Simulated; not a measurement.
Question: These are the eigenvalues of the occupied orbitals of an atom or ion with whole-number occupations (eV). Calculated with a radial shooting solver on a logarithmic mesh with Libxc functionals: scalar-relativistic Kohn-Sham, PBE, spin-polarised, spherical densities, finite nucleus; Fermi nuclear charge, rms radius of each element as measured or else 0.836 A^(1/3) + 0.57 fm.

| orbital | eigenvalue |
|---|---|
| 1s up | -138586.7 |
| 1s down | -138566.5 |
| 2s up | -33653.44 |
| 2s down | -33619.70 |
| 2p up | -29261.54 |
| 2p down | -29223.74 |

Which element is it, and in what charge state? The configuration may be excited. Open shells, if any, are filled with parallel spins first.

Answer: Z = 96, curium, charge +87: Cm87+ in [He] 2s2 2p5. The list shows which subshells hold electrons but not how many an open one holds; the 1s level, -5093 hartree, gives Z - s = 100.9 by -(Z - s)^2/2, which with screening and relativity narrows Z to a few neighbours, and the depths of the outer levels then fix element, charge and occupations together.

Cost: the calculation behind this needed 0.07 s (wall time) on one thread (processor not recorded).
